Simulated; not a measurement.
Results of a calculation; reference values are marked as such.
Re13+, 62 electrons, occupied as [Kr] 4d10 4f13 5s2 5p1 (not the ground configuration).

Code: a radial shooting solver on a logarithmic mesh with Libxc functionals. Model: scalar-relativistic Kohn-Sham, BLYP, spin-polarised, spherical densities, finite nucleus; open shells are filled with parallel spins first (spin-orbit coupling, left out, can overturn this in heavy ions); Fermi nuclear charge, rms radius 5.3698 fm.

Energy parts (eV):
total: -452668.77
kinetic: 500203.30
electron-nucleus: -1104521.22
Hartree: 160419.55
exchange-correlation: -8770.40

Orbitals (lengths in bohr, moments of r in powers of bohr; <r^-3> diverges for s and p1/2):
1s up: occ. 1; eigenvalue (eV) -71904.11
1s down: occ. 1; eigenvalue (eV) -71903.96
2s up: occ. 1; eigenvalue (eV) -12680.08
2s down: occ. 1; eigenvalue (eV) -12679.98
2p up: occ. 3; eigenvalue (eV) -11102.11; <r^-3> 20810
2p down: occ. 3; eigenvalue (eV) -11101.97; <r^-3> 20810
3s up: occ. 1; eigenvalue (eV) -3130.368
3s down: occ. 1; eigenvalue (eV) -3129.604
3p up: occ. 3; eigenvalue (eV) -2664.807; <r^-3> 4667
3p down: occ. 3; eigenvalue (eV) -2664.022; <r^-3> 4669
3d up: occ. 5; eigenvalue (eV) -2136.318; <r^-3> 596.1
3d down: occ. 5; eigenvalue (eV) -2135.693; <r^-3> 596.4
4s up: occ. 1; eigenvalue (eV) -850.4805
4s down: occ. 1; eigenvalue (eV) -849.0640
4p up: occ. 3; eigenvalue (eV) -697.0417; <r^-3> 1104
4p down: occ. 3; eigenvalue (eV) -695.6474; <r^-3> 1103
4d up: occ. 5; eigenvalue (eV) -504.2305; <r^-3> 122.4
4d down: occ. 5; eigenvalue (eV) -502.8097; <r^-3> 122.4
5s up: occ. 1; eigenvalue (eV) -311.2083
5s down: occ. 1; eigenvalue (eV) -308.9461
4f up: occ. 7; eigenvalue (eV) -288.5487; <r^-3> 22.92
4f down: occ. 6; eigenvalue (eV) -286.9736; <r^-3> 22.97
5p up: occ. 1; eigenvalue (eV) -264.7523; <r^-3> 243.2
5p down: occ. 0; eigenvalue (eV) -262.4684; <r^-3> 243.1

The highest occupied level is 5p up at -264.75 eV. The spin density at the nucleus is -8.680 e/bohr^3 (1s -1.988, 2s -0.069, 3s -5.951, 4s 3.060, 5s -3.732). Summed over all electrons, <r^2> = 13.22 bohr^2, which gives a Langevin (diamagnetic) susceptibility term of -10.5 x 10^-6 cm^3/mol. The density falls to 0.001 e/bohr^3 at r = 2.04 bohr. The electron density at the nucleus is 1.65e+06 e/bohr^3 (large components only).

Run time: the calculation behind this took 0.27 s of wall time on one thread (processor not recorded).
